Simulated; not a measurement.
All-electron atom: Hs I in [Rn] 5f14 6d6 7s2. Method: scalar-relativistic Kohn-Sham, BP86, spin-unpolarised, spherical densities, finite nucleus; Fermi nuclear charge, rms radius 5.97 fm (estimated from 0.836 A^(1/3) + 0.57 fm); computed with a radial shooting solver on a logarithmic mesh with Libxc functionals.

Normalised radial functions P(r) = r R(r), r in bohr:

```
   r/bohr * 5f (the largest magnitude, 1.21, reaches the edge; | marks zero)
  0.00102                             *
 0.001635                             *
   0.0026                             *
 0.004168                             *
 0.006683                             *
  0.01071                             *
  0.01718                             *
  0.02732                             *
   0.0438                             |*
  0.07021                             |   *
   0.1126                             |          *
    0.179                             |              *
    0.287                             |    *
   0.4601          *                  |
   0.7377  *                          |
    1.173              *              |
    1.881                         *   |
    3.016                             *
    4.835                             *
    7.689                             *
```

5f: eigenvalue -43.095 eV, 1 radial node at r = 0.321 bohr, <r> = 0.801 bohr, 90 % of the charge inside 1.23 bohr.

Time and hardware: the calculation behind this took 0.23 s (wall time) on one thread (processor not recorded).
